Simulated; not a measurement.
All-electron atom: Db36+ in [Kr] 4d10 4f14 5s2 5p(1/2: 2, 3/2: 3) 5d(3/2: 2, 5/2: 0) (not the ground configuration). Calculated with a radial shooting solver on a logarithmic mesh with Libxc functionals: Dirac Kohn-Sham, BLYP, spin-unpolarised, spherical densities, finite nucleus; Fermi nuclear charge, rms radius 5.96 fm (estimated from 0.836 A^(1/3) + 0.57 fm).

Spin-orbit splittings of the eigenvalues, e(l+1/2) - e(l-1/2), with zeta = 2 splitting/(2l+1) and mean radii in bohr:

| shell | occ. | splitting (eV) | zeta (eV) | <r> j=l-1/2 | <r> j=l+1/2 |
|---|---|---|---|---|---|
| 2p | 6 | 7575 | 5050 | 0.03591 | 0.04808 |
| 3p | 6 | 1810 | 1206 | 0.1110 | 0.1326 |
| 3d | 10 | 333.6 | 133.4 | 0.1134 | 0.1194 |
| 4p | 6 | 511.4 | 340.9 | 0.2511 | 0.2903 |
| 4d | 10 | 89.04 | 35.62 | 0.2818 | 0.2924 |
| 4f | 14 | 26.03 | 7.438 | 0.2709 | 0.2758 |
| 5p | 5 | 166.5 | 111.0 | 0.4938 | 0.5530 |
| 5d | 2 | 28.99 | 11.60 | 0.5677 | 0.5827 |

The run behind this took 0.19 s of wall time on one thread (processor not recorded).
